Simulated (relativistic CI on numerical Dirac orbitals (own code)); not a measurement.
# Forbidden transitions in Ds LIII

Computed by Dirac-Coulomb-Breit CI, KLI orbitals optimised for each configuration, model QED, unscaled Slater integrals (own radial code, finite nucleus).

Configurations in the expansion (outside the closed core [Ar] 3d10): 4s2 4p6 4d10 4f12, 4s2 4p6 4d9 4f13, 4s2 4p6 4d10 4f11 5s, 4s2 4p6 4d8 4f14, 4s2 4p6 4d10 4f10 5s2, 4s2 4p5 4d10 4f13, 4s2 4p6 4d10 4f11 5p, 4s2 4p6 4d10 4f10 5s 5p, 4s2 4p6 4d9 4f12 5s, 4s2 4p4 4d10 4f14, 4s2 4p6 4d8 4f13 5s, 4s 4p6 4d10 4f13, 4s2 4p6 4d10 4f11 5f, 4s2 4p5 4d10 4f11 5s2, 4p6 4d10 4f14, 4s 4p6 4d9 4f14. Levels of other configurations are missing.

```csv
λ vac (nm),Lower,Upper,Type,A (s⁻¹),gf,Branching (%)
21.289,4s2 4p6 4d10 4f11 5s 3D°_3 [22],4s2 4p6 4d10 4f11 5s 3F°_3 [67],M1,7.54e+04,3.59e-06,2.8
21.985,4s2 4p6 4d10 4f11 5s 3D°_2 [23],4s2 4p6 4d10 4f11 5s 3F°_2 [66],M1,7.42e+04,2.69e-06,2.9
22.843,4s2 4p6 4d10 4f11 5s 3F°_4 [24],4s2 4p6 4d10 4f11 5s 3F°_3 [67],M1,8.16e+04,4.47e-06,3.1
23.792,4s2 4p6 4d10 4f11 5s 1F°_3 [25],4s2 4p6 4d10 4f11 5s 3F°_2 [66],M1,7.96e+04,3.38e-06,3.1
24.500,4s2 4p6 4d10 4f11 5s 5I°_8 [14],4s2 4p6 4d10 4f11 5s 3L°_9 [47],M1,1.47e+04,2.52e-06,n/a
25.315,4s2 4p6 4d10 4f11 5s 3I°_7 [15],4s2 4p6 4d10 4f11 5s 1L°_8 [52],M1,1.41e+04,2.30e-06,n/a
27.178,4s2 4p6 4d10 4f12 3H_6 [1],4s2 4p6 4d10 4f12 1I_6 [9],M1,1.10e+05,1.58e-05,98.5
28.158,4s2 4p6 4d10 4f12 3P_1 [10],4s2 4p6 4d10 4f12 1S_0 [13],M1,1.05e+06,1.25e-05,99.9
29.341,4s2 4p6 4d10 4f11 5s 5I°_8 [14],4s2 4p6 4d10 4f11 5s 3K°_8 [32],M1,2.62e+05,5.74e-05,n/a
29.418,4s2 4p6 4d10 4f11 5s 3K°_8 [32],4s2 4p6 4d10 4f11 5s 1L°_8 [78],M1,2.37e+05,5.22e-05,n/a
30.503,4s2 4p6 4d10 4f11 5s 3I°_7 [15],4s2 4p6 4d10 4f11 5s 3K°_7 [36],M1,2.44e+05,5.10e-05,2.6
30.583,4s2 4p6 4d10 4f11 5s 3K°_7 [36],4s2 4p6 4d10 4f11 5s 3L°_7 [77],M1,2.25e+05,4.74e-05,3.5
31.492,4s2 4p6 4d10 4f12 3F_3 [7],4s2 4p6 4d10 4f12 3F_2 [12],M1,4.95e+05,3.68e-05,67.9
31.917,4s2 4p6 4d10 4f12 1D_2 [3],4s2 4p6 4d10 4f12 3P_1 [10],M1,2.01e+05,9.19e-06,69.1
32.772,4s2 4p6 4d10 4f11 5s 3K°_8 [32],4s2 4p6 4d10 4f11 5s 3K°_7 [72],M1,2.31e+05,5.58e-05,3.4
33.969,4s2 4p6 4d10 4f11 5s 3K°_7 [36],4s2 4p6 4d10 4f11 5s 3K°_6 [73],M1,2.37e+05,5.34e-05,2.0
34.104,4s2 4p6 4d10 4f11 5s 3H°_6 [18],4s2 4p6 4d10 4f11 5s 5G°_5 [38],M1,3.52e+05,6.75e-05,7.4
34.430,4s2 4p6 4d10 4f11 5s 3G°_3 [34],4s2 4p6 4d10 4f11 5s 5F°_2 [69],M1,4.08e+05,3.63e-05,2.1
34.522,4s2 4p6 4d10 4f12 3H_5 [5],4s2 4p6 4d10 4f12 3H_4 [11],M1,5.54e+05,8.90e-05,79.5
34.573,4s2 4p6 4d10 4f11 5s 3G°_5 [19],4s2 4p6 4d10 4f11 5s 3G°_4 [40],M1,3.24e+05,5.22e-05,3.1
34.716,4s2 4p6 4d10 4f11 5s 3G°_5 [16],4s2 4p6 4d10 4f11 5s 5F°_4 [31],M1,3.89e+05,6.33e-05,3.9
34.903,4s2 4p6 4d10 4f11 5s 5I°_6 [27],4s2 4p6 4d10 4f11 5s 5I°_5 [61],M1,8.51e+05,1.71e-04,9.8
35.458,4s2 4p6 4d10 4f12 3F_4 [2],4s2 4p6 4d10 4f12 3F_3 [7],M1,3.47e+05,4.58e-05,88.2
35.936,4s2 4p6 4d10 4f11 5s 3G°_5 [16],4s2 4p6 4d10 4f11 5s 3H°_6 [30],M1,6.03e+04,1.52e-05,5.0
36.088,4s2 4p6 4d10 4f11 5s 3D°_3 [22],4s2 4p6 4d10 4f11 5s 3D°_2 [53],M1,2.09e+05,2.04e-05,2.2
36.089,4s2 4p6 4d10 4f11 5s 3F°_4 [17],4s2 4p6 4d10 4f11 5s 3G°_3 [34],M1,3.98e+05,5.44e-05,2.3
36.223,4s2 4p6 4d10 4f12 3F_4 [2],4s2 4p6 4d10 4f12 1G_4 [6],M1,2.09e+05,3.71e-05,99.9
36.452,4s2 4p6 4d10 4f12 1D_2 [3],4s2 4p6 4d10 4f12 3P_2 [8],M1,2.83e+05,2.82e-05,99.0
36.647,4s2 4p6 4d10 4f11 5s 5I°_8 [14],4s2 4p6 4d10 4f11 5s 5I°_7 [26],M1,5.74e+05,1.73e-04,26.2
36.684,4s2 4p6 4d10 4f11 5s 3L°_9 [47],4s2 4p6 4d10 4f11 5s 1L°_8 [78],M1,2.01e+05,6.91e-05,n/a
36.916,4s2 4p6 4d10 4f12 3H_6 [1],4s2 4p6 4d10 4f12 3H_5 [5],M1,4.83e+05,1.09e-04,96.8
37.259,4s2 4p6 4d10 4f12 1G_4 [6],4s2 4p6 4d10 4f12 3H_4 [11],M1,1.30e+05,2.44e-05,18.7
37.284,4s2 4p6 4d10 4f11 5s 3G°_5 [16],4s2 4p6 4d10 4f11 5s 5F°_5 [28],M1,2.68e+05,6.13e-05,5.5
37.292,4s2 4p6 4d10 4f11 5s 3D°_3 [22],4s2 4p6 4d10 4f11 5s 5D°_4 [50],M1,1.36e+05,2.55e-05,2.1
37.353,4s2 4p6 4d10 4f11 5s 3D°_3 [22],4s2 4p6 4d10 4f11 5s 5D°_2 [49],M1,1.98e+05,2.07e-05,2.8
38.431,4s2 4p6 4d10 4f12 3P_2 [8],4s2 4p6 4d10 4f12 3F_2 [12],M1,2.14e+05,2.37e-05,29.3
38.492,4s2 4p6 4d10 4f11 5s 1L°_8 [52],4s2 4p6 4d10 4f11 5s 3L°_7 [77],M1,1.87e+05,6.23e-05,2.9
38.576,4s2 4p6 4d10 4f11 5s 3I°_7 [15],4s2 4p6 4d10 4f11 5s 5I°_6 [27],M1,5.49e+05,1.59e-04,50.5
38.731,4s2 4p6 4d10 4f11 5s 3H°_6 [18],4s2 4p6 4d10 4f11 5s 3H°_6 [30],M1,1.24e+05,3.63e-05,10.2
38.888,4s2 4p6 4d10 4f11 5s 3F°_4 [17],4s2 4p6 4d10 4f11 5s 3H°_4 [29],M1,2.41e+05,4.93e-05,4.9
39.247,4s2 4p6 4d10 4f12 3F_4 [2],4s2 4p6 4d10 4f12 3H_5 [5],M1,1.61e+04,4.09e-06,3.2
40.511,4s2 4p6 4d10 4f11 5s 3F°_4 [24],4s2 4p6 4d10 4f11 5s 3F°_3 [54],M1,2.80e+05,4.83e-05,2.8
42.587,4s2 4p6 4d10 4f11 5s 3G°_5 [19],4s2 4p6 4d10 4f11 5s 3H°_4 [29],M1,1.15e+05,2.81e-05,2.3
46.084,4s2 4p6 4d10 4f12 1D_2 [3],4s2 4p6 4d10 4f12 3F_3 [7],M1,4.64e+04,1.03e-05,11.8
48.165,4s2 4p6 4d10 4f12 3P_0 [4],4s2 4p6 4d10 4f12 3P_1 [10],M1,8.91e+04,9.29e-06,30.7
```

Terms are leading LS components. Brackets give the number of a level in order of energy, since labels repeat. The list gives strong lines, with weight on those to low levels, among the lowest 200 of 2843 levels, so that lines to higher ones, which can be the strongest, are missing. Levels whose partners in the same complex of configurations lie outside the list can be far off, and so can their lines. Rates are taken at the computed energies, electric ones in the length gauge.

At this charge energies of transitions that change n are usually good to better than 1 %, and those within a shell (Δn = 0) to a few per cent.

LS names give the leading component of a level, which can be under half, so a name can repeat, a term be missing and a line seem to break the LS rules.

The run behind this took 1.8 s on one thread (processor not recorded).
